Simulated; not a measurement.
All-electron atom: Ac III in [Hg] 6p5 7s2 (not the ground configuration). All-electron calculation, scalar-relativistic Kohn-Sham, r2SCAN, spin-unpolarised, spherical densities, finite nucleus; meta-GGA in the generalised Kohn-Sham scheme; Fermi nuclear charge, rms radius 5.6697 fm. Program: a radial shooting solver on a logarithmic mesh with Libxc functionals.

Radial electron density D(r) = 4 pi r^2 rho(r):

r (bohr)  D(r) (e/bohr)
0.002387          54.41
0.003261          74.66
0.004491          97.28
0.006184          117.0
0.008516          127.0
0.01173           123.4
0.01615           113.5
0.02224           117.2
0.03063           146.3
0.04218           172.6
0.05809           157.1
0.08              136.5
0.1093            160.0
0.1505            148.7
0.2073            99.82
0.2854            114.7
0.3931            92.56
0.5413            44.24
0.7454            33.51
1.027             19.61
1.414             9.520
1.947             4.959
2.66              1.966
3.663            0.9304
5.044            0.2673
6.946           0.01973
9.566         0.0002459

D(r) has 4 maxima, at r = 0.00915, 0.0443, 0.123, 0.309 bohr, and minima at 0.0182, 0.0787, 0.219 bohr, inside which lie 1.85, 10.92, 30.01 electrons.

The run behind this needed 5.4 s of wall time on one thread (processor not recorded).
